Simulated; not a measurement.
`FB[SeH]`. The species carries charge 0 and has multiplicity 1.

```xyz
5

F     0.690   -1.197    1.213
B     0.372   -0.432    0.185
Se   -1.081    0.825    0.405
H     0.978   -0.531   -0.838
H    -0.960    1.335   -0.965
```

Task: List the harmonic frequencies (cm⁻¹, unscaled) at PBE0-D4/def2-TZVP. (Estimate.)

Result: Computed: 287, 382, 640, 770, 808, 1086, 1312, 2460, 2652.

Task: Is this a minimum?

Result: Yes, all 9 modes are real.

Task: Give the ideal-gas thermochemistry at 298.15 K and 1 bar (rigid rotor, harmonic oscillator; point group Cs, symmetry number 1).

Result: Zero-point energy 62.2 kJ/mol; H(298) − E = 75.0 kJ/mol; entropy 281.6 J/(mol·K), of which translation 167.6, rotation 99.7, vibration 14.4; G(298) − E = -9.0 kJ/mol.

Wall-clock times of runs on this molecule (5 atoms): PBE0-D4/def2-TZVP relaxation, 13 s; PBE0-D4/def2-TZVP vibrational analysis, 41 s. They ran on 2 threads (processor not recorded). The program was a development build.
